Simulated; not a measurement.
Values are calculated unless marked as measured or tabulated.
All-electron atom: the thorium ion Th+ in [Rn] 6d1 7s2. Level of theory: scalar-relativistic Kohn-Sham, BLYP, spin-polarised, spherical densities, point nucleus; open shells are filled with parallel spins first (spin-orbit coupling, left out, can overturn this in heavy ions) (a radial shooting solver on a logarithmic mesh with Libxc functionals).

X-ray form factor f0, the Fourier transform of the density (f0(0) = 89):

| sin(theta)/lambda (1/angstrom) | f0 (electrons) |
|---|---|
| 0.05 | 87.450 |
| 0.1 | 83.705 |
| 0.15 | 79.281 |
| 0.2 | 74.940 |
| 0.25 | 70.838 |
| 0.3 | 66.995 |
| 0.4 | 60.135 |
| 0.5 | 54.269 |
| 0.6 | 49.156 |
| 0.8 | 40.746 |
| 1 | 34.352 |
| 1.25 | 28.209 |
| 1.5 | 23.382 |
| 2 | 17.054 |

Run time: the run behind this needed 0.34 s of wall time on one thread (processor not recorded).
